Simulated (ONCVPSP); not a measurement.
# Plane-wave convergence, ONCV potential for neptunium

```json
{"Element": "Np (Z = 93)", "Generator": "ONCVPSP 4.0.1", "Type": "optimised norm-conserving Vanderbilt (ONCV)", "Functional": "PBE", "Relativity": "scalar-relativistic", "Frozen core": "[Xe] 4f14 5d10", "Valence charge": "15", "Reference configuration": "5f4 6s2 6p6 6d1 7s1 (charge +1)", "Partial waves": "6s+7s: rc 2.45 bohr, ncon 3, nbas 7, qcut 5.6 1/bohr, 2 projectors; 6p: rc 2.20 bohr, ncon 3, nbas 7, qcut 7.1 1/bohr, 2 projectors, debl 1.7 Ha; 6d: rc 2.75 bohr, ncon 4, nbas 8, qcut 3.7 1/bohr, 2 projectors, debl 3.7 Ha; 5f: rc 1.95 bohr, ncon 4, nbas 8, qcut 10 1/bohr, 2 projectors, debl 1.8 Ha", "Local potential": "polynomial inside 1.80 bohr (lpopt 5, dvloc0 -1 Ha)", "Core correction": "polynomial model core, fcfact 0.25"}
```

Q: For each optimised wave give the share of its norm inside rc, the residual kinetic energy above qcut (Ha) and the cutoffs (Ha) for errors of 10, 1, 0.1 and 0.01 mHa per electron.

A:

| wave | norm inside rc | residual KE | 10 mHa | 1 mHa | 0.1 mHa | 0.01 mHa |
| --- | --- | --- | --- | --- | --- | --- |
| 6s | 0.974 | 2.8e-07 | 7.0 | 9.8 | 11.7 | 13.2 |
| 7s | 0.122 | 2.7e-07 | 6.0 | 9.3 | 11.6 | 13.3 |
| 6p | 0.790 | 7.4e-08 | 11.2 | 15.3 | 18.2 | 20.7 |
| p projector 2 | 0.071 | 3.6e-08 | 9.6 | 14.3 | 17.9 | 20.5 |
| 6d | 0.514 | 1.5e-05 | 3.6 | 5.0 | 6.1 | 7.6 |
| d projector 2 | 0.177 | 4.5e-03 | 6.9 | 8.9 | 32.0 | 40.9 |
| 5f | 0.831 | 4.5e-08 | 29.8 | 35.4 | 40.0 | 43.5 |
| f projector 2 | 0.101 | 1.9e-07 | 28.7 | 35.3 | 40.5 | 44.6 |

The occupied waves need 35 Ha and 40 Ha for 1 and 0.1 mHa. Note: no bound ghost flagged; GHOST(+) flagged for s at 36.8 eV, p at 145.4 eV.

The ONCVPSP run behind this took 7.7 s of wall time on one thread (processor not recorded).
